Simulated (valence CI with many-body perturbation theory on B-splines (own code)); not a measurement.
# E1 line list for Mt XXVII

Computed by configuration interaction combined with many-body perturbation theory (CI+MBPT): five valence electrons over a frozen Dirac-Fock core [Xe] 4f14 5d10, a basis of 7 s, 7 p, 7 d, 7 f, 4 g, 2 h functions for each j, with the one-electron correlation potential Σ1 (screened to all orders), the two-electron term Σ2, the three-electron term Σ3, Breit, model QED; selected single and double excitations, second order for the rest (own B-spline code, finite nucleus).

The last digits are not significant, and no measured levels were compared; by estimate large intervals hold to a few tenths of a per cent, small ones and those within an open d or f shell to about a per cent. Core correlation moves these levels by up to 28000 cm⁻¹, and in measured spectra 5 to 20 % of such shifts remained as error; rates that hang on mixing are uncertain with them. Among the levels kept, up to 400 cm⁻¹ of a level comes from second order outside the variational space, and about a tenth of that is noise between levels of different J, which matters for small intervals. The start configuration was taken from a lighter ion of the sequence.

Lines 101 to 150 of 155 in falling wavelength, among levels below 13.905 eV, chosen from the strongest by gf and those to the six lowest levels. Wavelengths and rates use the calculated energies. Electric multipoles are in the length gauge, E1 and E2 with the static RPA response of the core. Weak lines are less certain than strong ones. Lines between different terms over intervals too small for the method are left out, as are lines whose strength nearly cancels. The highest levels of a list are the least certain.

Levels are named by their leading jj configuration (3d3/2^4 stands for four electrons in 3d with j = 3/2), which in mixed levels can hold well under half, so a name can repeat and another be missing. Letters in brackets count levels of one name in rising energy.

```tsv
λ vac (nm)	Upper	Lower	A (s⁻¹)	S (a.u.) with core polarisation	S without
240.2	(5f5/2^3 5f7/2 6s) J=9/2 [c]	(5f5/2^2 5f7/2 6s^2) J=9/2 [a]	1.52e+02	1.04e-05	1.57e-05
238.8	(5f5/2^3 5f7/2 6s) J=3/2 [d]	(5f5/2^2 5f7/2 6s^2) J=3/2 [a]	2.29e+03	6.15e-05	9.29e-05
235.3	(5f5/2^3 5f7/2 6s) J=9/2 [d]	(5f5/2^2 5f7/2 6s^2) J=9/2 [a]	1.49e+03	9.61e-05	1.40e-04
232.3	(5f5/2^3 5f7/2 6s) J=13/2 [b]	(5f5/2^2 5f7/2 6s^2) J=11/2 [a]	3.03e+02	2.63e-05	3.81e-05
230.5	(5f5/2^3 5f7/2 6s) J=7/2 [b]	(5f5/2^3 6s^2) J=5/2	1.38e+02	6.66e-06	1.00e-05
227.5	(5f5/2^3 5f7/2 6s) J=1/2	(5f5/2^3 6s^2) J=3/2	1.50e+03	1.74e-05	2.58e-05
220.2	(5f5/2^2 5f7/2 6s^2) J=7/2 [a]	(5f5/2^4 6s) J=9/2	8.17e+03	3.44e-04	5.05e-04
219.8	(5f5/2^3 5f7/2 6s) J=5/2 [b]	(5f5/2^3 6s^2) J=5/2	7.23e+02	2.28e-05	3.31e-05
216.9	(5f5/2^4 5f7/2) J=7/2	(5f5/2^3 5f7/2 6s) J=9/2 [a]	1.15e+03	4.64e-05	6.62e-05
214.0	(5f5/2^2 5f7/2 6s^2) J=5/2 [b]	(5f5/2^4 6s) J=5/2	4.76e+03	1.38e-04	2.02e-04
212.4	(5f5/2^2 5f7/2 6s^2) J=3/2 [b]	(5f5/2^4 6s) J=5/2	2.65e+04	5.00e-04	7.37e-04
208.0	(5f5/2^2 5f7/2 6s^2) J=9/2 [a]	(5f5/2^4 6s) J=7/2	4.61e+02	2.05e-05	2.99e-05
202.2	(5f5/2^3 5f7/2 6s) J=3/2 [a]	(5f5/2^3 6s^2) J=3/2	3.21e+03	5.24e-05	7.81e-05
201.2	(5f5/2^3 5f7/2 6s) J=11/2 [c]	(5f5/2^2 5f7/2 6s^2) J=11/2 [a]	2.32e+02	1.12e-05	1.67e-05
195.7	(5f5/2^2 5f7/2 6s^2) J=5/2 [b]	(5f5/2^4 6s) J=3/2	1.19e+02	2.64e-06	3.81e-06
194.8	(5f5/2^2 5f7/2 6s^2) J=1/2	(5f5/2^4 6s) J=3/2	1.35e+04	9.85e-05	1.46e-04
194.4	(5f5/2^2 5f7/2 6s^2) J=3/2 [b]	(5f5/2^4 6s) J=3/2	1.78e+03	2.59e-05	3.78e-05
191.0	(5f5/2^3 5f7/2 6s) J=5/2 [a]	(5f5/2^3 6s^2) J=3/2	4.51e+03	9.29e-05	1.37e-04
185.5	(5f5/2^2 5f7/2 6s^2) J=7/2 [b]	(5f5/2^4 6s) J=9/2	1.09e+03	2.73e-05	4.12e-05
184.6	(5f5/2^3 5f7/2 6s) J=7/2 [c]	(5f5/2^3 6s^2) J=5/2	5.57e-01	1.38e-08	2.85e-09
181.4	(5f5/2^3 5f7/2 6s) J=3/2 [b]	(5f5/2^3 6s^2) J=5/2	1.39e+04	1.64e-04	2.34e-04
180.3	(5f5/2^2 5f7/2 6s^2) J=5/2 [a]	(5f5/2^4 6s) J=7/2	1.15e+02	2.00e-06	2.89e-06
179.8	(5f5/2^4 6s) J=1/2	(5f5/2^3 6s^2) J=3/2	8.24e+02	4.73e-06	6.20e-06
179.8	(5f5/2^3 5f7/2 6s) J=9/2 [c]	(5f5/2^2 5f7/2 6s^2) J=11/2 [a]	1.11e+03	3.20e-05	4.78e-05
177.0	(5f5/2^3 5f7/2 6s) J=9/2 [d]	(5f5/2^2 5f7/2 6s^2) J=11/2 [a]	1.20e+03	3.29e-05	4.94e-05
172.1	(5f5/2^2 5f7/2 6s^2) J=7/2 [a]	(5f5/2^4 6s) J=7/2	5.30e+03	1.07e-04	1.58e-04
172.1	(5f5/2^5) J=5/2	(5f5/2^4 6s) J=7/2	2.71e+03	4.09e-05	5.76e-05
171.2	(5f5/2^3 5f7/2 6s) J=5/2 [c]	(5f5/2^3 6s^2) J=5/2	4.32e+04	6.42e-04	9.46e-04
168.8	(5f5/2^3 5f7/2 6s) J=11/2 [a]	(5f5/2^3 6s^2) J=9/2	2.73e+01	7.78e-07	1.21e-06
168.3	(5f5/2^3 5f7/2 6s) J=5/2 [b]	(5f5/2^3 6s^2) J=3/2	3.76e+01	5.31e-07	8.95e-07
167.7	(5f5/2^3 5f7/2 6s) J=5/2 [d]	(5f5/2^3 6s^2) J=5/2	1.07e+03	1.49e-05	2.25e-05
159.7	(5f5/2^3 5f7/2 6s) J=9/2 [a]	(5f5/2^3 6s^2) J=9/2	4.22e+03	8.48e-05	1.25e-04
158.9	(5f5/2^3 5f7/2 6s) J=3/2 [c]	(5f5/2^3 6s^2) J=5/2	2.89e+03	2.29e-05	3.46e-05
154.7	(5f5/2^2 5f7/2 6s^2) J=11/2 [b]	(5f5/2^4 6s) J=9/2	1.79e+03	3.93e-05	5.95e-05
150.1	(5f5/2^2 5f7/2 6s^2) J=7/2 [b]	(5f5/2^4 6s) J=7/2	7.64e+02	1.02e-05	1.54e-05
150.0	(5f5/2^4 5f7/2) J=7/2	(5f5/2^4 6s) J=5/2	1.38e+03	1.85e-05	2.66e-05
144.8	(5f5/2^3 5f7/2 6s) J=3/2 [b]	(5f5/2^3 6s^2) J=3/2	6.42e+03	3.85e-05	5.60e-05
140.9	(5f5/2^3 5f7/2 6s) J=7/2 [a]	(5f5/2^3 6s^2) J=9/2	2.63e+02	2.91e-06	4.09e-06
140.8	(5f5/2^2 5f7/2 6s^2) J=9/2 [b]	(5f5/2^4 6s) J=9/2	3.81e+03	5.25e-05	7.83e-05
138.2	(5f5/2^3 5f7/2 6s) J=5/2 [c]	(5f5/2^3 6s^2) J=3/2	3.06e+00	2.40e-08	5.40e-08
136.0	(5f5/2^3 5f7/2 6s) J=5/2 [d]	(5f5/2^3 6s^2) J=3/2	4.92e+04	3.67e-04	5.31e-04
135.4	(5f5/2^3 5f7/2 6s) J=3/2 [d]	(5f5/2^3 6s^2) J=5/2	9.76e+00	4.78e-08	6.19e-08
133.1	(5f5/2^2 5f7/2 6s^2) J=5/2 [b]	(5f5/2^4 6s) J=7/2	2.93e+00	2.04e-08	2.25e-08
130.1	(5f5/2^3 5f7/2 6s) J=3/2 [c]	(5f5/2^3 6s^2) J=3/2	1.06e+04	4.61e-05	6.84e-05
124.0	(5f5/2^3 5f7/2 6s) J=9/2 [b]	(5f5/2^3 6s^2) J=9/2	1.06e+02	9.93e-07	1.43e-06
123.2	(5f5/2^3 5f7/2 6s) J=7/2 [b]	(5f5/2^3 6s^2) J=9/2	6.77e+01	5.00e-07	7.55e-07
121.4	(5f5/2^4 5f7/2) J=7/2	(5f5/2^4 6s) J=9/2	3.89e+03	2.75e-05	3.87e-05
119.5	(5f5/2^2 5f7/2 6s^2) J=9/2 [b]	(5f5/2^4 6s) J=7/2	2.74e+01	2.31e-07	3.62e-07
118.8	(5f5/2^3 5f7/2 6s) J=11/2 [b]	(5f5/2^3 6s^2) J=9/2	1.52e+03	1.51e-05	2.21e-05
113.9	(5f5/2^3 5f7/2 6s) J=3/2 [d]	(5f5/2^3 6s^2) J=3/2	2.60e+02	7.58e-07	1.15e-06
```

Run time: the calculation behind this took 27 min (wall time) on one thread of Arm Neoverse V1. The host was shared with other jobs, which can slow a run.
